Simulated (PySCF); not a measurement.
CH7AlO3Si, SMILES [SiH2]([O][Al]([OH])[OH])C.

Coordinates come from a B3LYP-D3(BJ)/def2-SVP optimisation. The structure was generated by enumeration; whether it is a known compound was not checked. The values are those of a single conformer.

Two levels are set side by side: TDA-PBE/def2-SVPD (PySCF) and TDA-CAM-B3LYP/def2-SVPD (PySCF). Vertical, same geometry. The lowest singlet is HOMO→LUMO 100 % with PBE and HOMO−1→LUMO 78 % with the other functional; states are paired by order. Differences are taken from unrounded values.

```
quantity                               TDA-PBE
-------------------------------------  -------
lowest singlet excitation (eV)            5.48
lowest triplet excitation (TDA) (eV)      5.37
first bright state (f over 0.05) (eV)     6.47
its oscillator strength                   0.06
```

Question: These are the TDA-PBE values. What does TDA-CAM-B3LYP give? (The exact figures need the calculation; the answer reports its results.)

Answer: 
| quantity | TDA-CAM-B3LYP | TDA-PBE minus TDA-CAM-B3LYP |
|---|---|---|
| lowest singlet excitation (eV) | 6.93 | -1.45 |
| lowest triplet excitation (TDA) (eV) | 6.69 | -1.32 |
| first bright state (f over 0.05) (eV) | 7.76 | -1.29 |
| its oscillator strength | 0.10 | -0.04 |

A lower first singlet is the usual sign of a functional without exact exchange. Differences between two approximate levels are no errors against the true value.

Rough cost on one machine, each run with all the roots and properties that it gave: TDA-CAM-B3LYP against TDA-PBE about 6 times.
